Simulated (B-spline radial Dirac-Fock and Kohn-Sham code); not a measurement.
Compton profile of Rn¹⁹⁺

System: the Rn¹⁹⁺ ion, configuration [Kr] 4d10 4f14 5s2 5p5.

The run's input, task.json:

```json
{"items": [{
  "Z": 86,
  "q": 19,
  "cfg": [[1, 0, 2], [2, 0, 2], [2, 1, 6], [3, 0, 2], [3, 1, 6], [3, 2, 10], [4, 0, 2], [4, 1, 6], [4, 2, 10], [4, 3, 14], [5, 0, 2], [5, 1, 5]],
  "A": 222,
  "rrms": 5.6915,
  "do": ["scatter"],
  "s": [0.0, 0.05, 0.1, 0.15, 0.2, 0.25, 0.3, 0.35, 0.4, 0.45, 0.5, 0.6, 0.7, 0.8, 0.9, 1.0, 1.1, 1.2, 1.4, 1.6, 1.8, 2.0, 2.5, 3.0, 3.5, 4.0, 5.0, 6.0],
  "pz": [0, 0.1, 0.2, 0.3, 0.4, 0.5, 0.6, 0.8, 1.0, 1.2, 1.4, 1.6, 1.8, 2.0, 2.5, 3.0, 4.0, 5.0, 7.0, 10.0, 15.0, 20.0, 30.0, 40.0, 60.0, 100.0],
  "hv_scatter": [1000, 5000, 10000, 17479.3, 20000, 30000, 100000, 200000]
}]}
```

Run with: `python xray_run.py task.json out`

Model: the impulse approximation on Dirac-Fock densities. Program: a radial finite-basis atomic code. pz is in atomic units of momentum; subshell profiles are per electron, for a selection of subshells; open shells are spread over both j values by their weights.

| pz | J total | J 1s1/2 | J 4p3/2 | J 4f7/2 | J 5p3/2 |
| --- | --- | --- | --- | --- | --- |
| 1.4 | 3.955 | 0.00823 | 0.0872 | 0.0535 | 0.154 |
| 1.6 | 3.842 | 0.00823 | 0.0866 | 0.0535 | 0.143 |
| 1.8 | 3.723 | 0.00823 | 0.0857 | 0.0535 | 0.130 |
| 2 | 3.600 | 0.00822 | 0.0846 | 0.0535 | 0.116 |
| 2.5 | 3.299 | 0.00822 | 0.0805 | 0.0534 | 0.0782 |
| 3 | 3.040 | 0.00821 | 0.0746 | 0.0532 | 0.0471 |
| 4 | 2.658 | 0.00819 | 0.0581 | 0.0519 | 0.0183 |
| 5 | 2.339 | 0.00817 | 0.0398 | 0.0487 | 0.0154 |
| 7 | 1.670 | 0.00811 | 0.0141 | 0.0371 | 0.00969 |
| 10 | 0.9723 | 0.00797 | 0.00619 | 0.0189 | 0.00185 |
| 15 | 0.4836 | 0.00766 | 0.00420 | 0.00461 | 0.00125 |
| 20 | 0.2723 | 0.00725 | 0.00118 | 0.00107 | 0.000376 |
| 30 | 0.1075 | 0.00625 | 0.000403 | 7.15e-05 | 0.000100 |
| 40 | 0.05115 | 0.00516 | 0.000300 | 6.96e-06 | 7.73e-05 |
| 60 | 0.01664 | 0.00322 | 7.22e-05 | < 1e-6 | 1.88e-05 |
| 100 | 0.003743 | 0.00114 | 4.54e-06 | < 1e-6 | 1.18e-06 |

Problem. What is the peak value J(0), and which subshell contributes most to it?

Solution. J(0) = 4.348. The 5p3/2 subshell gives the largest part, 13 %.

Mean momentum ⟨p⟩ by subshell (a.u.): 1s1/2 98.3, 2s1/2 35.0, 2p1/2 45.7, 2p3/2 38.2, 3s1/2 17.5, 3p1/2 20.9, 3p3/2 18.6, 3d3/2 22.4, 3d5/2 21.7, 4s1/2 9.29, 4p1/2 10.4, 4p3/2 9.51, 4d3/2 10.7, 4d5/2 10.4, 4f5/2 11.2, 4f7/2 11.1, 5s1/2 4.83, 5p1/2 5.25, 5p3/2 4.91.

Values without a named source are computed, but for edge energies of neutral atoms, which are taken from tables.
